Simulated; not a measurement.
Ra, 88 electrons, occupied as [Rn] 6d1 7s1 (not the ground configuration).

Calculated with a radial shooting solver on a logarithmic mesh with Libxc functionals: non-relativistic Kohn-Sham, TPSS, spin-unpolarised, spherical densities, point nucleus; meta-GGA in the generalised Kohn-Sham scheme; relativity is left out, which matters for an element this heavy.

Energy parts (hartree):
| part | energy |
|---|---|
| total | -23097.7065 |
| kinetic | 23092.8059 |
| electron-nucleus | -54834.7588 |
| Hartree | 9049.0693 |
| exchange-correlation | -404.8229 |

Orbitals (lengths in bohr, moments of r in powers of bohr; <r^-3> diverges for s and p1/2; r(90%) holds 90 % of the orbital's charge):
| orbital | occ. | eigenvalue (hartree) | <r^-3> | r(90%) | <r^2> | <r> |
|---|---|---|---|---|---|---|
| 1s | 2 | -3366.647 | - | 0.0305 | 0.0003945 | 0.01719 |
| 2s | 2 | -577.5717 | - | 0.110 | 0.006082 | 0.07206 |
| 2p | 6 | -557.6612 | 24460 | 0.0980 | 0.004473 | 0.06081 |
| 3s | 2 | -142.7499 | - | 0.262 | 0.03692 | 0.1801 |
| 3p | 6 | -133.1422 | 5477 | 0.254 | 0.03379 | 0.1710 |
| 3d | 10 | -115.2643 | 990.6 | 0.229 | 0.02570 | 0.1486 |
| 4s | 2 | -34.62004 | - | 0.552 | 0.1691 | 0.3877 |
| 4p | 6 | -30.26306 | 1374 | 0.559 | 0.1708 | 0.3884 |
| 4d | 10 | -22.19192 | 225.9 | 0.572 | 0.1724 | 0.3873 |
| 4f | 14 | -11.11829 | 55.86 | 0.592 | 0.1702 | 0.3806 |
| 5s | 2 | -7.13253 | - | 1.16 | 0.7524 | 0.8212 |
| 5p | 6 | -5.52626 | 300.4 | 1.23 | 0.8347 | 0.8629 |
| 5d | 10 | -2.77655 | 39.47 | 1.44 | 1.102 | 0.9844 |
| 6s | 2 | -1.00278 | - | 2.70 | 4.014 | 1.896 |
| 6p | 6 | -0.58951 | 42.96 | 3.13 | 5.271 | 2.163 |
| 6d | 1 | -0.06118 | 2.198 | 6.33 | 18.49 | 3.885 |
| 7s | 1 | -0.08480 | - | 8.23 | 35.61 | 5.610 |

The highest occupied level is 6d at -1.665 eV. The density falls to 0.001 e/bohr^3 at r = 5.29 bohr. Summed over all electrons, <r^2> = 117.3 bohr^2, which gives a Langevin (diamagnetic) susceptibility term of -92.9 x 10^-6 cm^3/mol. Virial ratio -V/T = 2.00021. The electron density at the nucleus is 4.912e+05 e/bohr^3.

Timing: the calculation behind this took 0.18 s (wall time) on one thread (processor not recorded).
